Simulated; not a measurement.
Pb VII, 76 electrons, occupied as [Xe] 4f14 5d8 (the NIST ground configuration).

Method: Dirac Kohn-Sham, PBE, spin-unpolarised, spherical densities, point nucleus; open shells fill j = l - 1/2 first; computed with a radial shooting solver on a logarithmic mesh with Libxc functionals.

Energy parts (eV):
| part | energy |
|---|---|
| total | -569246.00 |
| kinetic | 662920.66 |
| electron-nucleus | -1435110.05 |
| Hartree | 213490.69 |
| exchange-correlation | -10547.29 |

Orbitals (lengths in bohr, moments of r in powers of bohr; r(max) is where P^2 peaks):
1s1/2: occ. 2; eigenvalue (eV) -88062.02; r(max) 0.009835; <r^4> 3.532e-07
2s1/2: occ. 2; eigenvalue (eV) -15802.56; r(max) 0.05736; <r^4> 0.00005064
2p1/2: occ. 2; eigenvalue (eV) -15176.61; r(max) 0.04198; <r^4> 0.00002987
2p3/2: occ. 4; eigenvalue (eV) -12986.62; r(max) 0.04970; <r^4> 0.00004820
3s1/2: occ. 2; eigenvalue (eV) -3853.507; r(max) 0.1614; <r^4> 0.001828
3p1/2: occ. 2; eigenvalue (eV) -3571.551; r(max) 0.1504; <r^4> 0.001585
3p3/2: occ. 4; eigenvalue (eV) -3082.878; r(max) 0.1660; <r^4> 0.002253
3d3/2: occ. 4; eigenvalue (eV) -2620.464; r(max) 0.1289; <r^4> 0.001477
3d5/2: occ. 6; eigenvalue (eV) -2516.498; r(max) 0.1331; <r^4> 0.001640
4s1/2: occ. 2; eigenvalue (eV) -933.8478; r(max) 0.3627; <r^4> 0.04003
4p1/2: occ. 2; eigenvalue (eV) -811.8727; r(max) 0.3603; <r^4> 0.04224
4p3/2: occ. 4; eigenvalue (eV) -692.2095; r(max) 0.3919; <r^4> 0.05911
4d3/2: occ. 4; eigenvalue (eV) -493.8119; r(max) 0.3831; <r^4> 0.06816
4d5/2: occ. 6; eigenvalue (eV) -471.4743; r(max) 0.3927; <r^4> 0.07530
4f5/2: occ. 6; eigenvalue (eV) -214.6213; r(max) 0.3475; <r^4> 0.1139
4f7/2: occ. 8; eigenvalue (eV) -209.5759; r(max) 0.3520; <r^4> 0.1203
5s1/2: occ. 2; eigenvalue (eV) -221.6782; r(max) 0.7882; <r^4> 0.9243
5p1/2: occ. 2; eigenvalue (eV) -179.6808; r(max) 0.8254; <r^4> 1.219
5p3/2: occ. 4; eigenvalue (eV) -156.6197; r(max) 0.9001; <r^4> 1.735
5d3/2: occ. 4; eigenvalue (eV) -96.8949; r(max) 1.029; <r^4> 3.840
5d5/2: occ. 4; eigenvalue (eV) -93.8354; r(max) 1.057; <r^4> 4.257

The highest occupied level is 5d5/2 at -93.835 eV. For comparison, the ionisation energy in NIST's Atomic Spectra Database is 100 eV (theoretical). In exact Kohn-Sham theory the highest level is minus the ionisation energy, but local and semilocal functionals leave it too shallow, through self-interaction and a potential that decays too fast; potentials with the right tail come closer.

Beside tabulated values, note that spin-unpolarised runs miss the spin-polarisation part of the exchange energy of open shells.

Run time: the calculation behind this needed 0.13 s (wall time) on one thread (processor not recorded).
